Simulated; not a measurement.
One composition, many first guesses: K(OH), drawn as [OH][K]. Multiplicity 1 throughout.

Atoms are numbered as in this geometry, which each start damages in one way:

```xyz
3

K     -1.1642    -0.7612    -0.9688
O      0.4110    -0.0348     0.3182
H      0.7532     0.7961     0.6506
```
Charge 0, spin multiplicity 1.

Level of theory: frozen-core MP2/def2-TZVP, restricted.

```csv
,start,first stationary point,final structure,point group,ΔE (kcal/mol)
A,all coordinates scaled by 0.88,minimum,same bonds,C∞v,0.0
B,all coordinates scaled by 1.25,minimum,same bonds,C∞v,0.0
C,bond K1-O2 stretched by 0.9 A,minimum,same bonds,C∞v,0.0
D,bond O2-H3 stretched by 1.4 A,minimum,same bonds,C∞v,0.0
```

ΔE is the electronic energy of the final structure above the lowest one found. Bonds are judged by distance (1.2 times the sum of covalent radii, 1.32 for bridging hydrogen, 1.5 where pieces are held stiffly; atoms across a flat four-ring of two O, N, S or halogen bridges, and doubly bridged s-block atoms, are not joined). A few starts can't show that the lowest structure is among them.
Frozen core orbitals: 6, fewer than the noble-gas cores hold.
